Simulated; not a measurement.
## Competing steps

Reactants: CH₄BFOS ([CH3][O][B]([F])[SH]) (brackets give SMILES or just the links). Saddle points were found for several chosen steps; others may exist. Gas-phase electronic energies, without zero-point energy, by CCSD(T) at an estimated basis limit (MP2 extrapolated from triple and quadruple zeta, plus CCSD(T) − MP2 in triple zeta); the program, def2-TZVPP and QZVPP, frozen cores, on PBE0-D4/def2-TZVP structures. Extrapolation: Hartree–Fock as exp(−7.88 √X), correlation as X^−2.97. No counterpoise correction.

(1) Rank the steps by the energy of their saddle points, lowest first, and give each saddle's height above the lowest. (An estimate is asked for; the value comes from the calculation.)
A. ring closure by C–H transfer, to CH₂BFO ([F][B]1[CH2][O]1) + H₂S (breaks or loosens B–S, C–H; forms B–C, H–S)
B. 1,2-elimination, to CH₄O ([CH3][OH]) + BSF, still joined by a dative B–O bond (breaks or loosens B–O, H–S; forms H–O)

(2) Does the lowest of these saddles lead to the lowest end structure (the products still in contact)? (Judge from chemistry; the calculation decides.)

No T1 diagnostic of these runs exceeds 0.014.

For scale, one of the runs: CCSD(T)/def2-TZVPP, 222 basis functions, launched by `dft run in.yaml --threads 4 --pin off --events-out ev --progress --plain --max-ram 9574MiB`. Time: 100 s of wall clock on 4 CPU threads of an Arm Neoverse V1; the host was shared. Peak host memory: 3.6 GiB.

Results:

(1) By the calculation: B (0.000 eV), A (1.482 eV). Heights count from the lowest.

The lowest of these saddles lies at 1.959 eV relative to the reactant.

(2) Computed: Yes. Relative to the reactant, the ends lie at 1.630 (CH₄O ([CH3][OH]) + BSF); 2.456 (CH₂BFO ([F][B]1[CH2][O]1) + H₂S) eV.
